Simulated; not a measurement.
Born–Oppenheimer molecular dynamics of C₃H₉ClSi (14 atoms, charge 0, multiplicity 1). It goes on from the last frame of an earlier run, with new velocities.

These are results of RKS PBE0-D4/STO-3G, not measurements.

```json
{"ensemble": "NVT, Nosé–Hoover chain", "time step": "0.5 fs", "steps asked": "400", "set temperature": "300 K", "thermostat": "time constant 100 fs, chain length 3 (defaults)", "seed": "480296"}
```

Frames 2.5 fs apart, positions in Å, forces in eV/Å.

Velocities at 170 fs (Å/ps):

```
C -1.60 -0.71 -2.71
C 6.30 -1.65 3.33
Si 0.33 -0.34 -1.08
C 6.90 -5.56 1.10
Cl -3.19 3.07 -2.79
H 2.26 12.08 19.09
H -23.52 4.85 14.63
H -1.08 -4.72 13.76
H -10.71 -6.53 1.53
H 6.11 -23.65 6.99
H -19.40 5.49 1.22
H 1.76 -2.62 16.51
H -20.49 6.42 8.75
H 29.98 4.49 24.96
```

```xyz
14
Properties=species:S:1:pos:R:3:forces:R:3 time_fs=170 energy_less_start_eV=0.005 T=263
C -1.338 0.206 0.725 -0.70 0.71 0.65
C 0.092 0.410 0.162 0.67 -1.77 0.32
Si 1.234 -1.115 0.729 -1.31 0.09 -2.36
C 0.131 0.516 -1.383 -0.55 0.53 -0.23
Cl -0.794 2.066 -2.012 0.65 -1.43 0.49
H -1.963 1.003 0.302 -0.23 0.01 -0.04
H -1.470 0.279 1.843 0.78 -0.11 -1.13
H -1.780 -0.749 0.412 0.18 -0.09 -0.10
H 0.526 1.372 0.477 -0.08 -0.18 0.59
H 2.624 -0.834 0.500 0.14 -0.02 -0.42
H 0.762 -2.389 0.035 0.66 1.62 0.68
H 1.145 -1.325 2.101 -0.40 -0.11 1.53
H 1.173 0.688 -1.652 0.47 0.27 -0.46
H -0.222 -0.364 -1.973 -0.30 0.48 0.47
14
Properties=species:S:1:pos:R:3:forces:R:3 time_fs=172.5 energy_less_start_eV=0.029 T=246
C -1.343 0.206 0.721 -0.44 0.69 1.15
C 0.109 0.401 0.171 -0.27 -1.79 0.09
Si 1.233 -1.116 0.725 -0.92 0.40 0.33
C 0.145 0.506 -1.379 -0.88 2.64 1.40
Cl -0.801 2.073 -2.018 0.82 -1.92 0.64
H -1.964 1.031 0.344 -0.16 -0.26 -0.47
H -1.501 0.286 1.839 1.09 -0.20 -1.08
H -1.778 -0.762 0.440 0.03 0.09 -0.36
H 0.502 1.358 0.500 0.32 0.34 0.66
H 2.642 -0.893 0.504 -0.06 0.03 -0.43
H 0.733 -2.331 0.056 0.39 0.69 0.20
H 1.139 -1.332 2.170 -0.25 0.19 -0.52
H 1.156 0.716 -1.649 1.47 0.40 -0.68
H -0.166 -0.359 -1.912 -1.14 -1.31 -0.93
14
Properties=species:S:1:pos:R:3:forces:R:3 time_fs=175 energy_less_start_eV=0.032 T=243
C -1.351 0.209 0.721 0.28 0.20 -1.18
C 0.124 0.384 0.181 -0.66 -0.17 0.34
Si 1.231 -1.116 0.721 0.17 1.82 2.51
C 0.157 0.507 -1.370 0.67 1.83 -0.12
Cl -0.807 2.076 -2.023 0.84 -2.09 0.77
H -1.974 1.044 0.359 0.02 -0.44 -0.56
H -1.470 0.283 1.783 0.72 -0.06 1.37
H -1.775 -0.770 0.448 -0.06 0.31 -0.38
H 0.494 1.357 0.559 0.15 -0.44 0.13
H 2.656 -0.950 0.483 -0.37 0.10 -0.33
H 0.724 -2.239 0.086 -0.46 -1.37 -0.87
H 1.117 -1.329 2.213 -0.08 0.31 -1.57
H 1.208 0.762 -1.681 -0.81 -0.35 0.04
H -0.169 -0.411 -1.894 -0.43 0.35 -0.17
14
Properties=species:S:1:pos:R:3:forces:R:3 time_fs=177.5 energy_less_start_eV=-0.025 T=279
C -1.357 0.214 0.717 1.07 -0.21 -0.82
C 0.136 0.365 0.192 -0.94 1.05 0.19
Si 1.229 -1.112 0.722 0.15 1.22 1.47
C 0.171 0.517 -1.361 0.35 0.53 -1.07
Cl -0.811 2.075 -2.028 0.85 -2.07 0.88
H -1.984 1.034 0.343 0.04 -0.15 -0.34
H -1.397 0.275 1.793 0.24 -0.02 0.88
H -1.775 -0.761 0.434 -0.15 0.12 -0.22
H 0.496 1.333 0.627 0.08 -0.73 -0.30
H 2.650 -1.001 0.443 -0.33 0.22 -0.20
H 0.692 -2.217 0.070 -0.43 -1.30 -0.72
H 1.091 -1.309 2.172 -0.01 0.15 -0.67
H 1.223 0.790 -1.713 -1.27 -0.65 0.35
H -0.199 -0.445 -1.887 0.33 1.83 0.56
14
Properties=species:S:1:pos:R:3:forces:R:3 time_fs=180 energy_less_start_eV=-0.072 T=308
C -1.358 0.217 0.710 1.67 -0.46 1.32
C 0.144 0.352 0.203 -1.25 0.91 -0.74
Si 1.227 -1.106 0.726 -0.92 -0.98 -1.90
C 0.185 0.530 -1.356 -1.43 1.07 0.37
Cl -0.815 2.071 -2.030 0.89 -1.94 0.96
H -1.991 1.015 0.307 0.10 0.23 0.05
H -1.311 0.267 1.846 -0.47 -0.04 -1.54
H -1.784 -0.745 0.408 -0.11 -0.15 0.04
H 0.504 1.272 0.679 0.33 0.20 -0.17
H 2.626 -1.038 0.391 0.01 0.33 -0.08
H 0.639 -2.264 0.017 0.49 0.57 0.51
H 1.063 -1.280 2.098 -0.07 -0.17 1.45
H 1.174 0.783 -1.728 0.75 -0.15 -0.17
H -0.215 -0.382 -1.854 0.01 0.58 -0.10
14
Properties=species:S:1:pos:R:3:forces:R:3 time_fs=182.5 energy_less_start_eV=0.067 T=219
C -1.351 0.218 0.707 1.35 -0.63 0.29
C 0.145 0.343 0.211 -1.06 0.89 -1.37
Si 1.223 -1.102 0.726 -1.46 -2.08 -2.43
C 0.194 0.550 -1.349 -1.29 2.52 1.61
Cl -0.816 2.064 -2.031 0.89 -1.61 1.00
H -1.990 1.008 0.275 0.38 0.18 0.48
H -1.252 0.256 1.823 -0.93 0.06 -0.89
H -1.797 -0.736 0.384 0.16 -0.01 0.30
H 0.531 1.221 0.721 0.33 0.74 -0.10
H 2.602 -1.056 0.334 0.22 0.39 0.07
H 0.612 -2.284 -0.010 0.80 1.18 1.01
H 1.033 -1.261 2.099 0.08 -0.20 1.38
H 1.164 0.766 -1.752 1.36 0.06 -0.26
H -0.234 -0.292 -1.829 -0.82 -1.49 -1.08
14
Properties=species:S:1:pos:R:3:forces:R:3 time_fs=185 energy_less_start_eV=-0.065 T=301
C -1.337 0.216 0.706 0.63 -0.58 -2.28
C 0.141 0.339 0.213 -0.09 1.77 -0.91
Si 1.216 -1.102 0.721 -1.01 -1.48 0.01
C 0.197 0.580 -1.336 -0.20 0.55 -0.65
Cl -0.816 2.054 -2.030 0.80 -1.02 0.97
H -1.969 1.011 0.270 0.37 0.14 0.54
H -1.245 0.250 1.759 -0.77 0.16 1.82
H -1.802 -0.729 0.377 0.28 0.02 0.29
H 0.575 1.207 0.754 -0.26 0.07 -0.55
H 2.589 -1.050 0.282 0.05 0.39 0.26
H 0.630 -2.241 0.018 0.26 0.13 0.43
H 1.009 -1.252 2.172 0.45 0.02 -0.72
H 1.219 0.750 -1.784 -0.77 -0.20 0.71
H -0.290 -0.269 -1.857 0.26 0.03 0.08
14
Properties=species:S:1:pos:R:3:forces:R:3 time_fs=187.5 energy_less_start_eV=-0.003 T=261
C -1.320 0.212 0.695 0.42 -0.13 -0.10
C 0.137 0.344 0.210 0.72 1.79 -0.50
Si 1.207 -1.105 0.717 0.15 0.42 1.68
C 0.197 0.613 -1.326 -0.56 -1.51 -1.87
Cl -0.815 2.043 -2.028 0.64 -0.34 0.86
H -1.928 1.024 0.294 -0.10 0.35 0.10
H -1.285 0.252 1.780 -0.46 0.05 0.46
H -1.793 -0.723 0.386 0.06 -0.31 -0.07
H 0.604 1.201 0.756 -0.55 -0.10 -0.58
H 2.579 -1.022 0.245 -0.18 0.30 0.41
H 0.660 -2.195 0.069 -0.69 -1.70 -0.66
H 1.011 -1.243 2.209 0.56 0.10 -1.56
H 1.238 0.724 -1.779 -1.15 0.02 0.84
H -0.333 -0.248 -1.882 1.14 1.04 0.99
14
Properties=species:S:1:pos:R:3:forces:R:3 time_fs=190 energy_less_start_eV=-0.151 T=354
C -1.301 0.207 0.684 -0.62 0.48 2.48
C 0.136 0.357 0.204 0.81 0.66 -0.62
Si 1.198 -1.107 0.715 0.12 0.39 0.23
C 0.195 0.640 -1.324 -1.40 -1.24 -0.23
Cl -0.813 2.030 -2.024 0.44 0.30 0.65
H -1.891 1.055 0.325 -0.27 -0.01 -0.21
H -1.350 0.256 1.826 0.18 -0.16 -1.67
H -1.778 -0.732 0.391 0.00 -0.13 -0.32
H 0.605 1.193 0.728 -0.17 0.62 0.06
H 2.560 -0.976 0.232 -0.12 0.15 0.37
H 0.656 -2.236 0.088 -0.43 -1.11 -0.40
H 1.045 -1.229 2.162 0.36 0.02 -0.44
H 1.200 0.701 -1.730 0.74 0.47 -0.08
H -0.316 -0.178 -1.857 0.34 -0.43 0.17
14
Properties=species:S:1:pos:R:3:forces:R:3 time_fs=192.5 energy_less_start_eV=-0.051 T=289
C -1.286 0.204 0.683 -1.77 0.74 1.17
C 0.139 0.374 0.195 0.68 0.09 -0.16
Si 1.189 -1.109 0.714 -0.61 -0.87 -2.61
C 0.187 0.660 -1.323 -0.31 -0.33 1.06
Cl -0.809 2.019 -2.019 0.12 0.83 0.40
H -1.869 1.083 0.344 -0.13 -0.66 -0.31
H -1.405 0.251 1.789 0.66 -0.22 -0.46
H -1.763 -0.747 0.378 0.16 0.47 -0.33
H 0.594 1.219 0.701 0.06 0.69 0.35
H 2.535 -0.921 0.240 0.18 -0.02 0.16
H 0.629 -2.338 0.087 0.45 0.89 0.51
H 1.100 -1.213 2.095 0.08 -0.11 1.60
H 1.199 0.705 -1.682 1.12 0.64 -0.42
H -0.281 -0.138 -1.824 -0.69 -2.13 -0.97
14
Properties=species:S:1:pos:R:3:forces:R:3 time_fs=195 energy_less_start_eV=-0.045 T=283
C -1.278 0.204 0.688 -1.40 0.65 -1.53
C 0.146 0.391 0.186 0.59 0.67 1.10
Si 1.180 -1.112 0.707 -0.58 -0.93 -2.02
C 0.177 0.678 -1.318 1.21 -2.79 -0.86
Cl -0.806 2.009 -2.014 -0.32 1.25 0.14
H -1.857 1.077 0.346 -0.32 -0.45 -0.39
H -1.423 0.234 1.734 0.55 -0.17 2.06
H -1.739 -0.737 0.345 0.06 0.37 -0.29
H 0.585 1.280 0.691 -0.19 -0.36 -0.04
H 2.520 -0.869 0.257 0.29 -0.20 -0.05
H 0.626 -2.393 0.111 0.63 1.49 0.61
H 1.160 -1.203 2.109 -0.05 -0.05 1.07
H 1.251 0.744 -1.655 -0.96 0.42 0.04
H -0.274 -0.200 -1.835 0.49 0.11 0.16
14
Properties=species:S:1:pos:R:3:forces:R:3 time_fs=197.5 energy_less_start_eV=-0.100 T=317
C -1.278 0.208 0.687 -0.66 0.55 0.05
C 0.155 0.412 0.182 -0.04 0.49 1.56
Si 1.169 -1.117 0.697 0.63 0.71 0.89
C 0.173 0.681 -1.317 1.54 -3.81 -1.43
Cl -0.803 2.000 -2.008 -0.69 1.38 -0.06
H -1.864 1.047 0.325 -0.59 0.27 -0.23
H -1.407 0.206 1.775 0.50 -0.14 0.12
H -1.713 -0.709 0.296 -0.18 -0.31 -0.19
H 0.565 1.323 0.681 -0.06 -0.65 -0.09
H 2.519 -0.828 0.272 0.02 -0.41 -0.14
H 0.657 -2.368 0.169 0.04 0.30 -0.09
H 1.217 -1.196 2.179 -0.25 0.06 -1.03
H 1.255 0.808 -1.628 -1.17 0.10 -0.03
H -0.243 -0.262 -1.842 0.91 1.47 0.67
```

Of the whole run (200 fs, mean temperature of the second half 294 K): The conserved energy stayed within 0.26 meV per atom of its start (net change -0.081 meV per atom), so the integration is sound. A run of 0.2 ps of so small a system gives no equilibrium averages. Limits of this set-up: minimal basis.

The run took 16 min on 1 thread of Arm Neoverse V1, with other jobs on the host, peak memory 0.1 GiB.
